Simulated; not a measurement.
Pa4+, 87 electrons, occupied as [Rn] 5f1. Calculated with a radial shooting solver on a logarithmic mesh with Libxc functionals: scalar-relativistic Kohn-Sham, Wu-Cohen GGA, spin-polarised, spherical densities, finite nucleus; open shells are filled with parallel spins first (spin-orbit coupling, left out, can overturn this in heavy ions); Fermi nuclear charge, rms radius 5.6995 fm.

Normalised radial functions P(r) = r R(r), r in bohr:

| r | 6p up | 5f up | 5f down |
|---|---|---|---|
| 0.001777 | 0.0054 | 0.0000 | 0.0000 |
| 0.00276 | 0.0108 | 0.0000 | 0.0000 |
| 0.004285 | 0.0213 | 0.0000 | 0.0000 |
| 0.006653 | 0.0409 | 0.0000 | 0.0000 |
| 0.01033 | 0.0741 | 0.0001 | 0.0001 |
| 0.01604 | 0.1213 | 0.0006 | 0.0006 |
| 0.02471 | 0.1640 | 0.0027 | 0.0027 |
| 0.03836 | 0.1496 | 0.0113 | 0.0113 |
| 0.05957 | 0.0063 | 0.0418 | 0.0418 |
| 0.09249 | -0.2027 | 0.1271 | 0.1270 |
| 0.1436 | -0.1483 | 0.2911 | 0.2907 |
| 0.223 | 0.2471 | 0.4363 | 0.4356 |
| 0.3462 | 0.1860 | 0.2893 | 0.2886 |
| 0.5333 | -0.4208 | -0.2486 | -0.2487 |
| 0.8281 | -0.1820 | -0.7990 | -0.7975 |
| 1.286 | 0.7406 | -0.8676 | -0.8653 |
| 1.996 | 0.7856 | -0.5319 | -0.5337 |
| 3.1 | 0.2396 | -0.1712 | -0.1746 |
| 4.813 | 0.0185 | -0.0215 | -0.0225 |

6p up: eigenvalue -56.964 eV, 4 radial nodes at r = 0.0604, 0.172, 0.396, 0.902 bohr, <r> = 1.76 bohr, 90 % of the charge inside 2.50 bohr. 5f up: eigenvalue -38.304 eV, 1 radial node at r = 0.448 bohr, <r> = 1.38 bohr, 90 % of the charge inside 2.17 bohr. 5f down (empty): eigenvalue -37.713 eV, 1 radial node at r = 0.448 bohr, <r> = 1.39 bohr, 90 % of the charge inside 2.18 bohr.

Timing: the calculation behind this took 0.35 s on one thread of Intel Xeon Platinum 8488C. The host was shared, so the time is rough.
